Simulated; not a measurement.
`Cl[SiH2][SeH]` + `CS[SiH3]` → `[SiH3]SC[SiH2]Cl` + H₂Se  (formal exchange of groups at the Si–Se bond)

Calculated with an electronic-structure code (gas phase, PBE0-D4/def2-TZVP geometries, no zero-point term in ΔE). CCSD(T)/CBS adds triple-zeta CCSD(T) − MP2 to the extrapolated MP2 energy (def2 sets, frozen cores). For Se outer-core shells are correlated without core-valence functions, which leaves a few kJ/mol of doubt a bond. Scalar relativity is left out up to krypton. Each species was taken in one conformer, which may not be the lowest.

`Cl[SiH2][SeH]`:

```xyz
6

Cl   -1.199   -1.484    1.370
Si   -0.003   -0.068    0.499
Se   -0.381   -0.218   -1.735
H    -0.383    1.261    1.031
H     1.405   -0.370    0.840
H     0.561    0.879   -2.005
```

`CS[SiH3]`:

Z-matrix (Å, degrees):
```
C
S 1 1.816
H 1 1.090 2 106.8
H 1 1.090 2 111.1 3 118.6
H 1 1.090 2 111.1 3 -118.6
Si 2 2.124 1 99.1 3 -180.0
H 6 1.483 2 106.4 1 179.9
H 6 1.488 2 111.1 1 60.0
H 6 1.488 2 111.1 1 -60.2
```

`[SiH3]SC[SiH2]Cl`:

Z-matrix (Å, degrees):
```
Si
S 1 2.136
H 1 1.484 2 104.7
H 1 1.487 2 108.4 3 -118.3
H 1 1.482 2 114.4 3 119.3
C 2 1.824 1 103.0 3 154.3
Si 6 1.869 2 113.4 1 88.5
H 6 1.095 2 105.6 1 -152.7
H 6 1.093 2 110.5 1 -37.5
Cl 7 2.056 6 109.5 2 -70.5
H 7 1.480 6 110.6 2 48.7
H 7 1.485 6 110.4 2 171.6
```

H₂Se:

Z-matrix (Å, degrees):
```
Se
H 1 1.467
H 1 1.467 2 91.2
```

```json
{"species": "`Cl[SiH2][SeH]`", "CCSD(T)/CBS(def2) energy (Eh)": "-3151.43476"}
{"species": "`CS[SiH3]`", "CCSD(T)/CBS(def2) energy (Eh)": "-728.52947"}
{"species": "`[SiH3]SC[SiH2]Cl`", "CCSD(T)/CBS(def2) energy (Eh)": "-1478.04291"}
{"species": "H₂Se", "CCSD(T)/CBS(def2) energy (Eh)": "-2401.89790"}
```

(1) Work out ΔE.

Largest T1 diagnostic among the species: 0.011.

## Answers

(1) ΔE = (-1478.04291) + (-2401.89790) − (-3151.43476) − (-728.52947) = 0.02342 Eh = +14.7 kcal/mol.

The D4 term adds −2.4 kcal/mol with B3LYP and −1.5 kcal/mol with PBE0; it sums over pairs of atoms, weighted by their polarisabilities, and B3LYP, whose exchange is more repulsive, gets the larger term. In def2-TZVPP, CCSD(T) changes the Hartree–Fock value by −3.4 kcal/mol (the triples alone add −0.4 kcal/mol) and MP2 changes it by −2.6 kcal/mol.

B3LYP here is the variant with VWN-RPA as its local correlation; programs differ in this.

Wall times of runs on species here (3 to 12 atoms): PBE0-D4/def2-TZVPP single point (4 runs), 0.56 to 6 s each; PBE0-D4/def2-TZVP relaxation (4 runs), 3.7 to 73 s each; CCSD(T)/def2-TZVPP single point (4 runs), 1.4 s to 3.3 min each; PBE0-D4/def2-TZVP vibrational analysis (3 runs), 4.5 to 80 s each. They ran on 2 to 4 threads of various AMD EPYC, Arm Neoverse and Intel Xeon processors (where recorded). Some hosts were shared, so the times are rough. The program was a development build.
